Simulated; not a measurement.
`[O]=[W](=[O])([F])[Cl]` and `[CH3][W](=[O])(=[O])[F]` differ in one atom or group.

PBE0-D4/def2-TZVP geometries, multiplicity 1.

Elements past krypton have def2 core potentials.

```json
{"property": "zero-point energy (PBE0-D4/def2-TZVP) / kJ/mol", "`[O]=[W](=[O])([F])[Cl]`": "26.6"}
{"property": "HOMO energy (PBE/def2-TZVPP) / eV", "`[O]=[W](=[O])([F])[Cl]`": "-8.10"}
{"property": "HOMO–LUMO gap (ωB97M-V/def2-TZVPP) / eV", "`[O]=[W](=[O])([F])[Cl]`": "11.29"}
{"property": "HOMO energy (PBE0/def2-TZVPP) / eV", "`[O]=[W](=[O])([F])[Cl]`": "-9.75"}
{"property": "size of the dipole moment (ωB97M-V/def2-TZVPP) / D", "`[O]=[W](=[O])([F])[Cl]`": "1.89"}
{"property": "HOMO energy (ωB97M-V/def2-TZVPP) / eV", "`[O]=[W](=[O])([F])[Cl]`": "-12.09"}
```

(1) What does the change do to each property? (Best estimate.)

Results:

(1) Computed: 
```tsv
property	`[CH3][W](=[O])(=[O])[F]`	shift
zero-point energy (PBE0-D4/def2-TZVP) / kJ/mol	116.1	89.5
HOMO energy (PBE/def2-TZVPP) / eV	-7.64	0.46
HOMO–LUMO gap (ωB97M-V/def2-TZVPP) / eV	11.34	0.05
HOMO energy (PBE0/def2-TZVPP) / eV	-9.26	0.49
size of the dipole moment (ωB97M-V/def2-TZVPP) / D	3.00	1.11
HOMO energy (ωB97M-V/def2-TZVPP) / eV	-11.64	0.45
```

The zero-point energy changes by 89.5 kJ/mol with +9 modes. Dipoles are sizes alone; their direction can turn.

Wall-clock times of runs on species here (5 to 8 atoms): PBE0-D4/def2-TZVPP single point (2 runs), 1.7 to 2.1 s each; B97M-V/def2-TZVPP single point (2 runs), 4.7 to 6.5 s each; PBE0-D4/def2-TZVP relaxation (2 runs), 13 to 14 s each; PBE0-D4/def2-TZVP vibrational analysis (2 runs), 33 to 67 s each. They ran on 4 threads of Arm Neoverse V2 or Intel Xeon Platinum 8488C. The hosts were shared, and the program was a development build.
